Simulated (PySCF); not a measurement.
A PySCF script (with the pyscf-properties extension) for the NMR shieldings of SMILES [O]([GaH][C](=C)C#CC)C, C6H9GaO, on a GFN2-xTB geometry:

```python
import basis_set_exchange as bse
import numpy as np
from pyscf import gto, dft
from pyscf.prop import nmr

atoms = """
C    -0.001085    1.897395    0.322221
C     0.354759    0.651947    0.009215
C     1.675509    0.185151   -0.090053
C     2.780669   -0.289374   -0.194289
C     4.129969   -0.793751   -0.300838
Ga   -1.063390   -0.768002   -0.373986
O    -2.732533   -0.419422   -0.315955
C    -4.110230   -0.125787   -0.270330
H     0.718983    2.676947    0.530871
H    -1.048123    2.170026    0.376543
H     4.141834   -1.717844   -0.878053
H     4.766840   -0.058871   -0.793763
H     4.529365   -0.994456    0.693587
H    -0.720831   -2.258227   -0.743552
H    -4.330964    0.737414   -0.903319
H    -4.410458    0.101388    0.755665
H    -4.687313   -0.982507   -0.625532
"""
names = dict.fromkeys(["C", "Ga", "O", "H"], "pcSseg-1")
basis = {el: gto.basis.parse(bse.get_basis(n, elements=[el], fmt="nwchem")) for el, n in names.items()}
mol = gto.M(atom=atoms, basis=basis, charge=0, verbose=0)
mf = dft.RKS(mol, xc="PBE0")
mf.grids.level = 2
mf.grids.alignment = dft.numint.BLKSIZE   # the property module wants whole blocks of grid points
mf.conv_tol = 1e-9
mf.kernel()

calc = nmr.RKS(mf)   # GIAO
C = mf.mo_coeff
Co = C[:, mf.mo_occ > 0]
resp = mf.gen_response(singlet=True, hermi=2)
def vind(x):   # induced exchange potential for any number of trial vectors
    d = np.einsum("pi,xij,qj->xpq", C, 2 * x.reshape(-1, C.shape[1], Co.shape[1]), Co, optimize=True)
    return np.einsum("xpq,pi,qj->xij", resp(d - d.transpose(0, 2, 1)), C, Co, optimize=True).ravel()
mo1, _ = nmr.rhf.solve_mo1(calc, with_cphf=vind)
sigma = calc.kernel(mo1)
for i, s in enumerate(sigma):   # ppm
    w = np.linalg.eigvalsh((s + s.T) / 2)
    print("%2d %-2s iso %8.1f  s11 %8.1f  s22 %8.1f  s33 %8.1f" % (i, mol.atom_pure_symbol(i), w.mean(), *w))
```

Q: What does it print?

A: 
```
 0 C  iso     44.4  s11    -77.8  s22     53.7  s33    157.4
 1 C  iso     42.4  s11    -63.3  s22     31.3  s33    159.1
 2 C  iso     99.3  s11      5.0  s22     10.2  s33    282.6
 3 C  iso     83.1  s11     26.1  s22     28.0  s33    195.3
 4 C  iso    180.6  s11    173.5  s22    174.4  s33    193.9
 5 Ga iso   1470.5  s11   1307.5  s22   1431.6  s33   1672.2
 6 O  iso    270.0  s11    166.1  s22    230.7  s33    413.3
 7 C  iso    125.4  s11     94.1  s22     98.7  s33    183.4
 8 H  iso     25.2  s11     22.0  s22     24.4  s33     29.4
 9 H  iso     25.7  s11     22.8  s22     23.6  s33     30.7
10 H  iso     29.4  s11     24.2  s22     28.2  s33     36.0
11 H  iso     29.5  s11     24.3  s22     27.7  s33     36.3
12 H  iso     29.4  s11     24.5  s22     27.7  s33     36.1
13 H  iso     26.0  s11     19.7  s22     21.4  s33     36.9
14 H  iso     27.2  s11     22.8  s22     24.9  s33     34.0
15 H  iso     27.2  s11     22.9  s22     24.8  s33     34.0
16 H  iso     27.0  s11     22.7  s22     24.8  s33     33.6
```

These numbers come from an equivalent density-fitted implementation of the same equations, which agrees with the script to about 0.01 ppm for H and up to a few tenths of a ppm for heavy atoms, so last digits may differ.

Relativistic effects, spin–orbit coupling among them, are left out; they matter for Ga and for the light atoms bonded to it.

Size and cost of the density-fitted run: 205 basis functions, 67 s wall time on 1 thread of an Arm Neoverse N1, shared host; peak memory 1 GiB.
